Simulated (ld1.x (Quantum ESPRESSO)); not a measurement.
## nickel (Ni): PAW pseudisation with PBE, scalar-relativistic reference atom.

| Quantity | Value |
| --- | --- |
| Element | Ni |
| Generator | ld1.x (Quantum ESPRESSO) 7.5 |
| Type | PAW |
| Functional | PBE |
| Relativity | scalar-relativistic |
| Frozen core | [Ne] |
| Valence charge | 18 |
| Reference configuration | 3s2 3p6 3d8 4s2 4p0 |
| Partial waves | 3s (bound): rcut 1.00, rcutus 1.15 bohr; 4s (bound): rcut 1.00, rcutus 1.15 bohr; 3p (bound): rcut 1.10, rcutus 1.20 bohr; 4p (bound, empty): rcut 1.10, rcutus 1.20 bohr; 3d (bound): rcut 1.35, rcutus 1.40 bohr; 3d channel at -0.35 Ry: rcut 1.35, rcutus 1.40 bohr |
| Local potential | all-electron potential smoothed inside 1.35 bohr (lloc = -1) |
| Core correction | Bessel-smoothed model core, default radius (core density twice the valence density) |
| Augmentation charge | BESSEL, radius 1.10 bohr |

All-electron outer shells of the reference configuration (PBE, scalar-relativistic, ld1.x):

```json
{"shell": "2s", "level (eV)": "-981.83", "outermost node (bohr)": "0.07", "outermost maximum (bohr)": "0.21"}
{"shell": "2p", "level (eV)": "-844.68", "outermost node (bohr)": "–", "outermost maximum (bohr)": "0.16"}
{"shell": "3s", "level (eV)": "-111.06", "outermost node (bohr)": "0.30", "outermost maximum (bohr)": "0.64"}
{"shell": "3p", "level (eV)": "-71.39", "outermost node (bohr)": "0.27", "outermost maximum (bohr)": "0.65"}
{"shell": "3d", "level (eV)": "-8.87", "outermost node (bohr)": "–", "outermost maximum (bohr)": "0.63"}
{"shell": "4s", "level (eV)": "-5.64", "outermost node (bohr)": "0.92", "outermost maximum (bohr)": "2.24"}
{"shell": "4p", "level (eV)": "-1.22", "outermost node (bohr)": "1.00", "outermost maximum (bohr)": "3.17"}
```

Calculated quality:

```json
{
  "Largest excitation error": "-6.3 meV (all-electron minus pseudo) for 3s2 3p6 3d7 4s0 4p0, out of 7 test configurations",
  "Lowest eigenvalue of the overlap operator": "-1.50 (s channel); it is negative, so in a basis up to 400 Ry S is not positive definite and the file is unfit for use"
}
```

The ghost test of this file was not conclusive. Its overlap operator is not positive definite in a basis up to 400 Ry (lowest eigenvalue s -1.50), so the file is unfit for use: the generalised eigenproblem breaks down once the basis is large enough, and its test numbers describe a broken file.

Generation and tests took about 1.6 s on one core of a shared server CPU.
